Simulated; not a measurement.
A nudged elastic band was laid between two geometries of CH$_{4}$AlNO (8 atoms, charge 0, multiplicity 1).

These are results of RKS B3LYP-D4/def2-SVP, not measurements.

```
movable images  : 5
climbing image  : yes
spring          : 5.0 eV/Å²
optimiser       : quadratic models (default)
start path      : IDPP
force threshold : 0.03 eV/Å
iteration limit : 60
end points      : relaxed
```

First end point:

```xyz
8
Properties=species:S:1:pos:R:3
N -0.977 1.648 -0.395
Al -0.100 0.159 -0.075
C 0.900 -1.330 0.535
O 0.316 -1.327 -0.838
H -1.454 1.865 -1.266
H -1.080 2.415 0.263
H 0.486 -2.121 1.181
H 2.001 -1.367 0.538
```

Last end point:

```xyz
8
Properties=species:S:1:pos:R:3
N -0.976 1.648 -0.398
Al -0.100 0.160 -0.072
C 0.900 -1.329 0.537
O 0.312 -1.328 -0.833
H -1.076 2.419 0.255
H -1.456 1.859 -1.268
H 0.488 -2.119 1.186
H 2.001 -1.367 0.537
```

Q: What changes between the two ends?

A: No bond is made or broken. The dihedral H5–N1–Al2–O4 goes from 0 to -180°. The two ends are copies of one structure, up to a mirror image or an exchange of like atoms.

Q: What energy profile does the band end with?

A: The run converged. The highest image is number 3 of 0 to 6, 0.218 eV above the ends, which have the same energy within 2 meV. A vibrational analysis at the climbing image gives one clearly imaginary mode, 310i cm⁻¹: a first-order saddle point.

```
image  path coordinate (Å)  energy (eV)  dihedral H5–N1–Al2–O4 (°)
    0                 0.00        0.000                          0
    1                 0.52        0.051                        -26
    2                 1.04        0.160                        -56
    3                 1.56        0.218                        -90
    4                 2.07        0.160                       -123
    5                 2.59        0.051                       -154
    6                 3.11        0.000                       -180
```

Q: What is the geometry of the highest image?

A: 
```xyz
8
Properties=species:S:1:pos:R:3:forces:R:3
N -1.019 1.612 -0.458 0.00 -0.01 0.01
Al -0.136 0.124 -0.105 0.00 0.01 0.00
C 1.019 -1.238 0.533 -0.02 -0.01 0.00
O -0.046 -1.541 -0.496 0.01 0.00 0.00
H -0.778 2.278 -1.186 0.00 0.00 0.00
H -1.852 1.923 0.033 0.00 0.00 0.00
H 0.866 -1.795 1.471 0.01 0.01 0.00
H 2.037 -1.420 0.153 0.00 0.00 0.00
```

Q: What are the harmonic wavenumbers there?

A: 310i, 178, 191, 208, 558, 607, 663, 705, 801, 1027, 1094, 1117, 1454, 1511, 3037, 3102, 3577, 3661 cm⁻¹.

The run took 67 s on 1 thread of Intel(R) Xeon(R) Platinum 8488C (Sapphire Rapids), on a shared host, peak memory 0.25 GiB.
